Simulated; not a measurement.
A set of 12 reactions (substitution), with CCSD(T)/CBS values in kJ/mol:

| reaction | ΔE |
| --- | --- |
| `C[CH](C)[InH2]` + `[OH][Ga]([F])[SH]` → `C[O][Ga]([F])[SH]` + `C[CH2][InH2]` | 57.5 |
| `C[CH](C)[AlH][OH]` + HBr → `CC(C)Br` + `[OH][AlH2]` | 14.0 |
| `N=C(Cl)CO` + HBr → `N=C(Cl)Br` + CH₃OH | 63.2 |
| `Cn1cccc1` + `C[NH][Zr]([NH]C)([NH]C)[NH]C` → `C[NH][Zr]([NH]C)([NH]C)[N](C)C` + `c1cc[nH]c1` | 3.2 |
| `N=CC(F)F` + `OCF` → `FCOC(F)F` + `C=N` | 13.4 |
| `C[SiH2]C(F)(F)F` + `N[SiH](F)Br` → `CN[SiH](F)Br` + `FC(F)(F)[SiH3]` | 86.8 |
| `CC(C)I` + `[F][Ga]([F])[SeH]` → `C[Se][Ga]([F])[F]` + `CCI` | 14.7 |
| `[SiH3]CC[SiH3]` + `C#CO` → `C#COC[SiH3]` + `C[SiH3]` | 43.1 |
| `CC(C)(C)C#N` + `[SH][Sn][Cl]` → `C[S][Sn][Cl]` + `CC(C)C#N` | 21.3 |
| `CC(=N)C=O` + `OC[SiH2]S` → `O=COC[SiH2]S` + `CC=N` | -41.0 |
| `CC(F)F` + HI → `FC(F)I` + CH₄ | 37.7 |
| `C[O][SnH]([CH3])[SeH]` + `CCBS` → `CCBSC` + `C[O][SnH2][SeH]` | 49.7 |

Computed with an electronic-structure code on PBE0-D4/def2-TZVP structures; ΔE is electronic, products minus reactants. CCSD(T)/CBS is the MP2 limit (def2-TZVPP, def2-QZVPP) plus CCSD(T) − MP2 in def2-TZVPP, frozen cores. This one scheme is used for every species. DFT in def2-TZVPP. B3LYP here is the variant with VWN-RPA as its local correlation; programs differ in this. Elements past krypton have def2 core potentials. For Br, Ga, I, In, Se, Sn, Zr outer-core shells are correlated without core-valence functions, which leaves a few kJ/mol of doubt a bond. Scalar relativity is left out up to krypton. Each species was taken in one conformer, which may not be the lowest.

Question: Give the mean, mean absolute and largest difference (level minus CCSD(T)/CBS, kJ/mol) for: PBE-D4, r2SCAN-D4, B3LYP-D4, ωB97X-V, ωB97M-V, PBE, r2SCAN, PBE0, B3LYP, HF/def2-TZVPP, MP2/def2-TZVPP, SCS-MP2/def2-TZVPP, CCSD(T)/def2-TZVPP, MP2/CBS(def2). (Estimate.)

Answer: The calculation gave: 
```json
{"level": "PBE-D4", "mean": "-5.1", "mean absolute": "6.1", "largest": "-13.2"}
{"level": "r2SCAN-D4", "mean": "-3.7", "mean absolute": "4.7", "largest": "-11.2"}
{"level": "B3LYP-D4", "mean": "-5.1", "mean absolute": "5.8", "largest": "-11.2"}
{"level": "ωB97X-V", "mean": "-2.4", "mean absolute": "3.9", "largest": "-9.5"}
{"level": "ωB97M-V", "mean": "-0.9", "mean absolute": "2.9", "largest": "-6.8"}
{"level": "PBE", "mean": "-5.3", "mean absolute": "6.8", "largest": "-11.7"}
{"level": "r2SCAN", "mean": "-3.8", "mean absolute": "4.9", "largest": "-11.1"}
{"level": "PBE0", "mean": "-2.3", "mean absolute": "3.5", "largest": "-8.3"}
{"level": "B3LYP", "mean": "-5.3", "mean absolute": "6.7", "largest": "-15.0"}
{"level": "HF/def2-TZVPP", "mean": "-3.1", "mean absolute": "9.8", "largest": "20.9"}
{"level": "MP2/def2-TZVPP", "mean": "0.7", "mean absolute": "1.9", "largest": "4.0"}
{"level": "SCS-MP2/def2-TZVPP", "mean": "-1.3", "mean absolute": "2.5", "largest": "-5.6"}
{"level": "CCSD(T)/def2-TZVPP", "mean": "-0.5", "mean absolute": "2.2", "largest": "4.7"}
{"level": "MP2/CBS(def2)", "mean": "1.1", "mean absolute": "3.0", "largest": "7.3"}
```

The largest T1 diagnostic in the set is 0.015, for `C[NH][Zr]([NH]C)([NH]C)[NH]C` (customary mark 0.02).

CCSD(T)/CBS is a level of theory with its own doubt, and the functionals carry their triple-zeta basis error, so these figures describe this set and don't rank the functionals.

Wall times of runs on species here (2 to 28 atoms): PBE-D4/def2-TZVPP single point (47 runs), 0.3 to 12 s each on 2 to 4 threads, plus one NVIDIA H100 GPU for 5 of the runs; B3LYP-D4/def2-TZVPP single point (47 runs), 0.4 to 13 s each on 2 to 4 threads, plus one NVIDIA H100 GPU for 5 of the runs; wB97X-V/def2-TZVPP single point (47 runs), 0.75 to 18 s each on 2 to 4 threads, plus one NVIDIA H100 GPU for 5 of the runs; CCSD(T)/def2-QZVPP single point (12 runs), 2.6 to 87 s each on 2 to 4 threads, plus one NVIDIA H100 GPU for 5 of the runs; PBE0-D4/def2-TZVP relaxation (47 runs), 0.85 s to 2.6 min each on 2 to 4 threads, plus one NVIDIA H100 GPU for 6 of the runs; PBE0-D4/def2-TZVP vibrational analysis (38 runs), 1.7 s to 10 min each on 2 to 4 threads, plus one NVIDIA H100 GPU for 2 of the runs. They ran on various AMD EPYC, Arm Neoverse and Intel Xeon processors (where recorded). Some hosts and some GPUs were shared, and the program was a development build.
